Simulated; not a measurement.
Program: an electronic-structure code. Geometries: PBE0-D4/def2-TZVP. ΔE: electronic, gas phase. CBS: MP2 limit from def2 TZ/QZ plus the TZ coupled-cluster correction, frozen cores. This one scheme is used for every species. Functionals use def2-TZVPP. Each species was taken in one conformer, which may not be the lowest.

Reaction (formal hydrolysis of a C–Si bond): `F[SiH2]C[SiH](F)F` + H₂O → `OC[SiH2]F` + `F[SiH2]F`

`F[SiH2]C[SiH](F)F`:

```xyz
11

F    -2.504    0.414    1.415
Si   -1.049    0.814    0.876
C    -0.373   -0.625   -0.093
Si    1.302   -0.436   -0.834
F     1.312    0.814   -1.815
F     2.360   -0.136    0.313
H    -1.203    2.010    0.017
H    -0.200    1.109    2.054
H    -0.350   -1.502    0.565
H    -1.074   -0.851   -0.906
H     1.777   -1.610   -1.592
```

H₂O:

Z-matrix (Å, degrees):
```
O
H 1 0.960
H 1 0.960 2 105.1
```

`OC[SiH2]F`:

```xyz
9

O     1.282    1.015   -0.602
C     0.864   -0.112    0.159
Si   -0.975   -0.427   -0.037
F    -1.710    0.948    0.356
H     0.775    1.779   -0.316
H     1.136   -0.009    1.219
H     1.426   -0.972   -0.218
H    -1.462   -1.491    0.880
H    -1.335   -0.732   -1.442
```

`F[SiH2]F`:

Cartesian coordinates in Å:
```
F -1.050 -0.516 -1.023
Si 0.035 0.041 -0.009
F -0.071 -0.799 1.331
H 1.372 -0.173 -0.592
H -0.285 1.448 0.293
```

Problem. Is it downhill or uphill in electronic energy at CCSD(T)/CBS, and by how much? (Estimate.)

Solution. The program gave: Uphill: ΔE = +1.47 eV.

Problem. What do these levels give: r2SCAN-D4, LC-ωPBE, CCSD/def2-SVP, CCSD(T)/def2-SVP, HF/def2-TZVPP, MP2/def2-TZVPP? (Best estimate.)

Solution. The program gave: r2SCAN-D4 1.43, LC-ωPBE 1.40, CCSD/def2-SVP 1.21, CCSD(T)/def2-SVP 1.21, HF/def2-TZVPP 1.25, MP2/def2-TZVPP 1.50 eV.

Largest T1 diagnostic among the species: 0.012.

Leaving LDA and LC-ωPBE aside and taking each functional with its dispersion term where it has one, the values, not all of them listed here, spread over 0.17 eV, from BLYP-D4 to r2SCAN0-D4. LDA lies +0.07 eV from PBE without D4. From BLYP to BHLYP (50 % exact exchange), in def2-TZVPP and without D4, ΔE moves by +0.12 eV. In def2-TZVPP, CCSD(T) changes the Hartree–Fock value by +0.17 eV (the triples alone add +0.01 eV) and MP2 changes it by +0.25 eV.

Wall-clock times of runs on species here (3 to 11 atoms): BLYP-D4/def2-TZVPP single point (4 runs), 0.2 to 2.3 s each; CCSD(T)/def2-SVP single point (4 runs), 0.15 to 6.5 s each; PBE0-D4/def2-TZVPP single point (4 runs), 0.2 to 3.2 s each; r2SCAN0-D4/def2-TZVPP single point (4 runs), 0.4 to 6 s each; PBE0-D4/def2-TZVP relaxation (4 runs), 0.8 to 35 s each; PBE0-D4/def2-TZVP vibrational analysis (4 runs), 0.8 s to 2.6 min each. They ran on 2 to 4 threads of various Arm Neoverse and Intel Xeon processors (where recorded). Some hosts were shared with other jobs. The program was a development build.
